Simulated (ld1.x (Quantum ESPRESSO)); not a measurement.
protactinium: PAW pseudisation with PBEsol, scalar-relativistic reference atom.

ld1.x (Quantum ESPRESSO) 7.5 input, shortened:

```
&input
   title='Pa', zed=91., rel=1, dft='PBESOL', iswitch=3,
   config='[Rn] 5f1.5 6d1.5 7s2 7p0'
 /
 &inputp
   pseudotype=3, lpaw=.true., tm=.true., lloc=-1, rcloc=1.10,
   nlcc=.true., new_core_ps=.true., rcore=0.70,
   which_augfun='PSQ', rmatch_augfun_nc=.true.
 /
8
6S  1  0   2.00   0.00  0.60  0.80  0.0
7S  2  0   2.00   0.00  0.60  0.80  0.0
6P  2  1   6.00   0.00  2.40  2.60  0.0
7P  3  1   0.00   0.00  2.40  2.60  0.0
6D  3  2   1.50   0.00  2.90  3.30  0.0
6D  3  2   0.00   0.40  2.90  3.30  0.0
5F  4  3   1.50   0.00  1.10  1.50  0.0
5F  4  3   0.00   1.20  1.10  1.50  0.0
 &test
   configts(1)='5f1.5 6s2 6p6 6d1.5 7s2 7p0'
 /
```

All-electron outer shells of the reference configuration (PBEsol, scalar-relativistic, ld1.x):

```csv
shell,level (eV),outermost node (bohr),outermost maximum (bohr)
5p,-198.95,0.41,0.71
5d,-95.06,0.43,0.81
6s,-47.04,0.80,1.39
6p,-23.39,0.91,1.65
7s,-4.37,1.78,3.50
5f,-3.72,0.45,1.11
6d,-2.76,1.10,2.40
7p,-1.18,2.24,4.90
```

Q: Is a potential produced?

A: No. ld1.x (Quantum ESPRESSO) 7.5 stopped with "new_paw_hamiltonian: negative rho": the spherical valence density built from the smooth waves and the augmentation charge turned negative at some radius.

Timing: the calculation behind this lasted 0.33 s of wall time on one thread (processor not recorded).
